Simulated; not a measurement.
All-electron atom: Ds VII in [Rn] 5f14 6d4 (not the ground configuration).

All-electron calculation, scalar-relativistic Kohn-Sham, LDA (Slater exchange, Perdew-Wang correlation), spin-polarised, spherical densities, finite nucleus; open shells are filled with parallel spins first (spin-orbit coupling, left out, can overturn this in heavy ions); Fermi nuclear charge, rms radius 6.05 fm (estimated from 0.836 A^(1/3) + 0.57 fm). Program: a radial shooting solver on a logarithmic mesh with Libxc functionals.

Energy parts (eV):
total: -1214851.78
kinetic: 1582130.77
electron-nucleus: -3207395.34
Hartree: 427713.31
exchange-correlation: -17300.51

Orbitals (lengths in bohr, moments of r in powers of bohr; r(max) is where P^2 peaks):
orbital,occ.,eigenvalue (eV),<r^2>,r(max),<r>
1s up,1,-182865.7,0.0001502,0.005542,0.01016
1s down,1,-182865.7,0.0001502,0.005542,0.01016
2s up,1,-36950.65,0.002188,0.03558,0.04265
2s down,1,-36950.48,0.002188,0.03558,0.04265
2p up,3,-28161.62,0.002233,0.03265,0.04256
2p down,3,-28161.46,0.002233,0.03265,0.04256
3s up,1,-9903.416,0.01420,0.1027,0.1111
3s down,1,-9903.328,0.01420,0.1027,0.1111
3p up,3,-7552.035,0.01680,0.1106,0.1202
3p down,3,-7551.945,0.01680,0.1106,0.1202
3d up,5,-6064.520,0.01431,0.09150,0.1107
3d down,5,-6064.387,0.01431,0.09150,0.1107
4s up,1,-2847.772,0.06354,0.2275,0.2372
4s down,1,-2847.618,0.06354,0.2275,0.2372
4p up,3,-2086.153,0.07964,0.2532,0.2649
4p down,3,-2086.004,0.07964,0.2532,0.2649
4d up,5,-1520.210,0.08587,0.2559,0.2735
4d down,5,-1520.040,0.08587,0.2559,0.2735
4f up,7,-986.1807,0.07806,0.2158,0.2601
4f down,7,-986.0190,0.07805,0.2158,0.2601
5s up,1,-777.8699,0.2465,0.4543,0.4695
5s down,1,-777.5423,0.2466,0.4543,0.4695
5p up,3,-524.9817,0.3292,0.5184,0.5416
5p down,3,-524.6673,0.3292,0.5184,0.5416
5d up,5,-320.7463,0.4264,0.5714,0.6135
5d down,5,-320.3913,0.4257,0.5714,0.6131
6s up,1,-196.0751,1.045,0.9099,0.9692
6s down,1,-194.6767,1.035,0.9075,0.9646
5f up,7,-133.6330,0.6522,0.6395,0.7482
5f down,7,-132.9542,0.6446,0.6390,0.7444
6p up,3,-129.2506,1.591,1.101,1.195
6p down,3,-126.9122,1.572,1.095,1.187
6d up,4,-76.5747,2.699,1.391,1.553
6d down,0,-73.5839,2.708,1.382,1.553

The highest occupied level is 6d up at -76.575 eV. The spin density at the nucleus is -170.3 e/bohr^3 (1s -2.4, 2s -11.5, 3s 3.3, 4s 4.6, 5s -1.0, 6s -163.4). The density falls to 0.001 e/bohr^3 at r = 3.06 bohr.

Timing: the calculation behind this needed 0.46 s of wall time on one thread (processor not recorded).
